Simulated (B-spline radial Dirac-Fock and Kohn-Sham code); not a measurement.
# Compton profile of Lr⁸⁴⁺

System: the Lr⁸⁴⁺ ion, [Ar] 3d1.

Level of theory: the impulse approximation on Dirac-Fock densities; a radial atomic solver. pz is in atomic units of momentum; subshell profiles are per electron, for a selection of subshells; open shells are spread over both j values by their weights.

```
 pz   J total   J 2p3/2   J 3s1/2   J 3p3/2   J 3d5/2
  7    0.3629    0.0131    0.0276    0.0280    0.0199
 10    0.3135    0.0130    0.0167    0.0237    0.0195
 15    0.2234    0.0124   0.00628    0.0134    0.0173
 20    0.1548    0.0113   0.00397   0.00558    0.0131
 30   0.08811   0.00807   0.00333   0.00163   0.00511
 40   0.05586   0.00492   0.00145   0.00152   0.00159
 60   0.02321   0.00148  0.000170  0.000629  0.000152
100  0.006317  0.000146  0.000108  6.09e-05  3.54e-06
```

Question: What is the peak value J(0), and which subshell contributes most to it?

Answer: J(0) = 0.4143. The 3p3/2 subshell gives the largest part, 29 %.

Mean momentum ⟨p⟩ by subshell (a.u.): 1s1/2 142, 2s1/2 50.5, 2p1/2 64.6, 2p3/2 47.8, 3s1/2 26.0, 3p1/2 30.5, 3p3/2 25.7, 3d3/2 30.5, 3d5/2 29.2.

Values without a named source are computed, but for edge energies of neutral atoms, which are taken from tables.
